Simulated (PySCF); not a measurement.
**How the electrostatic solvation energy scales with the dielectric constant**

System: BiCl₂ (SMILES [Cl][Bi+][Cl]), charge +1, singlet, geometry from GFN2-xTB (such geometries of metal compounds can be far from the true shape) (core potentials on Bi). Level: M062X/def2-SVP run with PySCF. Sums are taken with unrounded values, so a last digit can differ.

IEF-PCM at a fixed geometry gives E(solvent) - E(gas) = -72.79 kcal/mol in water (ε = 78.3553). Other solvents: dimethylsulfoxide (ε = 46.826), dichloromethane (ε = 8.93), chloroform (ε = 4.7113).

Task: Estimate the other solvents by scaling with f(ε) = 1 - 1/ε (Born, for a charge).

Result: f = 0.9872 for water; each estimate is -72.79 × f(ε)/0.9872.
| solvent | f(ε) | estimate (kcal/mol) | IEF-PCM run (kcal/mol) |
|---|---|---|---|
| dimethylsulfoxide | 0.9786 | -72.15 | -72.04 |
| dichloromethane | 0.8880 | -65.47 | -64.36 |
| chloroform | 0.7877 | -58.08 | -56.22 |
A sphere with this energy has the Born radius q²f/(2|ΔE|) = 2.25 Å. Cavity and dispersion terms are in neither column.
